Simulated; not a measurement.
Rn I, 86 electrons, occupied as [Xe] 4f14 5d10 6s1 6p6 7p1 (not the ground configuration). Method: scalar-relativistic Kohn-Sham, B86b exchange with PBE correlation, spin-polarised, spherical densities, finite nucleus; open shells are filled with parallel spins first (spin-orbit coupling, left out, can overturn this in heavy ions); Fermi nuclear charge, rms radius 5.6915 fm; computed with a radial shooting solver on a logarithmic mesh with Libxc functionals.

Local quantities along the radius. ELF = 1/(1 + alpha^2) is the electron localisation function; alpha = (tau - tau_W)/tau_unif compares the Pauli kinetic energy density with that of the uniform gas (summed over spins). tau is taken from the large components.

```
   r/bohr * ELF (the largest magnitude, 1, reaches the edge; | marks zero)
 0.000689 |                                                      *
0.0009719 |                                                      *
  0.00136 |                                                      *
 0.001903 |                                                      *
 0.002685 |                                                      *
 0.003757 |                                                      *
 0.005257 |                                                      *
 0.007415 |                                                     *
  0.01038 |                                                *
  0.01464 |                                *
  0.02048 |                  *
  0.02866 |                         *
  0.04043 |                                       *
  0.05657 |                                   *
   0.0798 |                  *
   0.1117 |                               *
   0.1563 |                                    *
   0.2204 |               *
   0.3084 |                                  *
   0.4316 |                                  *
   0.6088 |                *
    0.852 |                                   *
    1.202 |                         *
    1.682 |                   *
    2.353 |                                     *
    3.319 |                         *
    4.645 |*
      6.5 |                 *
    9.169 |                       *
    12.83 |       *
     18.1 *
```

On this mesh the ELF has minima near r = 0.020, 0.080, 0.22, 0.61, 1.4, 4.6 bohr, which separate the shells, and maxima near 0.048 (0.74), 0.13 (0.70), 0.36 (0.72), 0.85 (0.66), 2.4 (0.70), 7.8 (0.48).

Time and hardware: the run behind this needed 0.5 s on one thread (processor not recorded).
